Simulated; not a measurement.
**Cost against result**

Saddle point of CH₆GaNO, closed shell (CH₆GaNO ([CH3][Ga]([NH2])[OH]) → CH₄GaN ([CH3][Ga][NH]) + H₂O (still joined by a long Ga–O bond); bonds formed: O2–H4; bonds broken: N3–H4; bonds weakened to dative contacts: Ga1–O2), PBE0-D4/def2-TZVP structure:

```
10
angstrom
Ga -0.0491 0.4384 -0.1017
O -1.0248 -1.3050 -0.6850
N -0.9543 0.9272 -1.5132
H -1.3034 -0.4991 -1.3852
C 1.0851 0.1851 1.4448
H -0.5456 -1.9979 -1.1466
H -1.1152 1.8647 -1.8478
H 1.8792 -0.5259 1.2110
H 0.4918 -0.2152 2.2681
H 1.5363 1.1275 1.7553
```

Barriers are electronic and count from the start structure reached by relaxing down the imaginary mode.

Computed with an electronic-structure code (basis: as named in each row); correlated methods freeze the cores. Filled d shells of the heavier atoms are correlated. The def2 sets are not built for correlating such inner shells, so the correlated values are less sure here. B3LYP uses VWN-RPA correlation. Extrapolation: Hartree–Fock as exp(−7.88 √X), correlation as X^−2.97.

Times are rough, for one single point on 4 threads of a shared host (Arm Neoverse V1).

The estimate by CCSD(T) at an estimated basis limit (MP2 extrapolated from triple and quadruple zeta, plus CCSD(T) − MP2 in triple zeta) is 225.2 kJ/mol.

| method | basis | time (s) | barrier (kJ/mol) | method less estimate |
| --- | --- | --- | --- | --- |
| HF | STO-3G | under 1 | 234.3 | 9.1 |
| SPW92 | def2-SVP | under 1 | 170.7 | -54.5 |
| PBE-D4 | def2-SVP | under 1 | 185.3 | -39.9 |
| PBE-D4 | STO-3G | under 1 | 68.5 | -156.7 |
| B3LYP-D4 | 6-31G | under 1 | 231.9 | 6.7 |
| PBE0-D4 | def2-SVP | 1 | 211.7 | -13.5 |
| SPW92 | def2-TZVPP | 1 | 178.8 | -46.4 |
| PBE-D4 | def2-TZVPP | 2 | 194.1 | -31.1 |
| BHLYP-D4 | def2-TZVPP | 2 | 248.2 | 23.0 |
| BLYP-D4 | def2-TZVPP | 2 | 201.0 | -24.2 |
| B3LYP-D4 | def2-TZVPP | 2 | 220.5 | -4.7 |
| CAM-B3LYP-D4 | def2-TZVPP | 3 | 230.5 | 5.3 |
| PBE0-D4 | def2-TZVPP | 4 | 218.9 | -6.3 |
| r2SCAN-D4 | def2-TZVPP | 4 | 212.9 | -12.2 |
| r2SCAN0-D4 | def2-TZVPP | 5 | 229.7 | 4.5 |
| wB97M-V | def2-SVP | 5 | 219.7 | -5.5 |
| B2PLYP | def2-TZVPP | 6 | 221.4 | -3.8 |
| PBE-QIDH | def2-TZVPP | 6 | 230.1 | 4.9 |
| CCSD(T) | def2-SVP | 6 | 223.1 | -2.1 |
| wB97X-V | def2-TZVPP | 6 | 235.4 | 10.2 |
| RPA on PBE | def2-TZVPP | 6 | 219.3 | -5.9 |
| B97M-V | def2-TZVPP | 8 | 223.7 | -1.5 |
| wB97M-V | def2-TZVPP | 8 | 227.6 | 2.4 |
| MP2 | def2-QZVPP | 28 | 219.3 | -5.9 |
| CCSD(T) | def2-TZVPP | 130 | 225.8 | 0.6 |

All methods are single points on the PBE0-D4 structures.

No T1 diagnostic of these runs exceeds 0.019.

Labels in which every atom is bracketed show which atoms are joined, not bond orders.
